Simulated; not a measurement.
Question: The radium ion Ra+, configuration [Rn] 6d1 (not the ground configuration). Calculated with a radial shooting solver on a logarithmic mesh with Libxc functionals: Dirac Kohn-Sham, BLYP, spin-unpolarised, spherical densities, finite nucleus; open shells fill j = l - 1/2 first; Fermi nuclear charge, rms radius 5.7211 fm. Some entries of the table are withheld. Estimate them.

orbital,occ.,eigenvalue (hartree),r(max) (bohr)
1s1/2,2,-3818.747,0.008784
2s1/2,2,-701.2769,0.05190
2p1/2,2,-675.7731,0.03743
2p3/2,4,-562.7413,0.04585
3s1/2,2,-174.0337,0.1462
3p1/2,2,-162.3360,0.1356
3p3/2,4,-136.6087,0.1525
3d3/2,4,-117.5774,0.1177
3d5/2,6,-112.2411,0.1222
4s1/2,2,-42.79306,0.3265
4p1/2,2,-37.57601,0.3229
4p3/2,4,-31.02563,0.3561
4d3/2,4,-22.57486,0.3450
4d5/2,6,-21.35801,0.3547
4f5/2,6,-10.29508,0.3058
4f7/2,8,-9.99257,0.3102
5s1/2,2,-9.01921,0.6898
5p1/2,2,-7.07522,0.7140
5p3/2,4,-5.63635,0.7867
5d3/2,4,-2.80897,(1)
5d5/2,6,-2.60485,(2)
6s1/2,2,-1.43662,1.520
6p1/2,2,-0.92342,(3)
6p3/2,4,-0.71700,(4)
6d3/2,1,-0.20588,2.866
6d5/2,0,-0.19504,3.002

Answer: 
(1) 5d3/2 r(max) (bohr): 0.8679
(2) 5d5/2 r(max) (bohr): 0.8932
(3) 6p1/2 r(max) (bohr): 1.688
(4) 6p3/2 r(max) (bohr): 1.899

The calculation behind this took 0.18 s on one thread (processor not recorded).
